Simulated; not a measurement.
Mo(CO)6 (MoC6O6). Total charge 0; triplet. Geometry PBE-D4/def2-SVP; atoms count from 1.

Cartesian coordinates in Å:
```
Mo 0.072 -0.095 -0.012
C -1.656 0.547 -1.180
O -2.491 0.587 -1.984
C 1.576 -0.269 1.368
O 2.453 -0.426 2.120
C -0.258 1.659 1.282
O -0.089 2.410 2.151
C -0.017 -1.536 -1.463
O 0.012 -2.397 -2.248
C 1.322 1.007 -1.204
O 2.035 1.623 -1.877
C -1.139 -1.232 1.186
O -1.820 -1.879 1.863
```

In the def2 sets Mo takes a core potential; there is no spin–orbit coupling. At PBE0-D4/def2-TZVP a singlet of charge 0 lies 3.18 eV below the triplet, each at its own geometry.

(1) Estimate the Mulliken populations from the PBE0/def2-TZVP orbitals of the program.

(2) Where does the spin sit?

(3) And the Mayer bond orders between heavy atoms (over 0.3)?

## Answers

(1) 
| atom | charge (e) | spin (α − β) | d electrons |
| --- | --- | --- | --- |
| Mo1 | 0.13 | 1.04 | 4.67 |
| C2 | 0.06 | 0.13 | – |
| O3 | -0.07 | 0.09 | – |
| C4 | 0.04 | 0.12 | – |
| O5 | -0.10 | 0.14 | – |
| C6 | 0.06 | 0.15 | – |
| O7 | -0.07 | 0.09 | – |
| C8 | 0.03 | 0.12 | – |
| O9 | -0.10 | 0.14 | – |
| C10 | 0.09 | -0.01 | – |
| O11 | -0.08 | 0.00 | – |
| C12 | 0.09 | -0.01 | – |
| O13 | -0.08 | 0.00 | – |
Mulliken values depend strongly on the basis.

(2) Summed by element: Mo 1.04, C 0.49, O 0.47, of 2 unpaired in all. Largest on single atoms: Mo1 1.04, C6 0.15, O5 0.14.

(3) Mo1–C2 0.72 (2.18 Å); Mo1–C4 1.02 (2.05 Å); Mo1–C6 0.70 (2.20 Å); Mo1–C8 1.02 (2.05 Å); Mo1–C10 1.01 (2.05 Å); Mo1–C12 1.01 (2.05 Å); C2–O3 2.29 (1.16 Å); C4–O5 2.25 (1.17 Å); C6–O7 2.28 (1.16 Å); C8–O9 2.24 (1.17 Å); C10–O11 2.29 (1.16 Å); C12–O13 2.29 (1.16 Å).
